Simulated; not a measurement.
Basis-set extrapolation for CH6FNSi, SMILES `CN[SiH2]F` (PBE0-D4/def2-TZVP geometry, frozen core). Multiplicity 1, RHF reference.

```csv
,def2-TZVPP,def2-QZVPP
HF,-484.370449,-484.389792
MP2 correlation,-0.763683,-0.824327
CCSD(T) correlation,-0.824605,-0.881040
```

Energies in hartree. Use E(X) = E(∞) + A·exp(−7.88·√X) for Hartree–Fock and E(X) = E(∞) + B·X^(−2.97) for correlation, with X = 3 and 4.

Task: What is the CCSD(T) energy at the basis-set limit?

Result: HF limit: -484.389792 + (-0.019343) × 0.13774 = -484.39246. Correlation limit: -0.881040 + (-0.056435) × 0.74074 = -0.92284. Total: -485.31530 hartree, 3.27 eV below CCSD(T)/def2-TZVPP.

Wall times of runs on this molecule (10 atoms): PBE0-D4/def2-TZVPP single point, 2.8 s; PBE0-D4/def2-TZVP relaxation, 51 s. They ran on 2 threads of AMD EPYC 7R13. The hosts were shared with other jobs. The program was a development build.
